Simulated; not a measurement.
K0.5+, 18.5 electrons, occupied as [Ar] 4s(up 0.25, down 0.25) (fractional occupations, a model configuration). Method: non-relativistic Kohn-Sham, LDA (Slater exchange, Perdew-Wang correlation), spin-polarised, spherical densities, point nucleus; computed with a radial shooting solver on a logarithmic mesh with Libxc functionals.

X-ray form factor f0, the Fourier transform of the density (f0(0) = 18.5):

sin(theta)/lambda (1/angstrom)  f0 (electrons)
0.05                                    17.968
0.1                                     16.737
0.15                                    15.258
0.2                                     13.722
0.25                                    12.259
0.3                                     10.972
0.4                                      9.061
0.5                                      7.879
0.6                                      7.103
0.8                                      5.922
1                                        4.819
1.25                                     3.602
1.5                                      2.703
2                                        1.740

The run behind this took 0.16 s of wall time on one thread (processor not recorded).
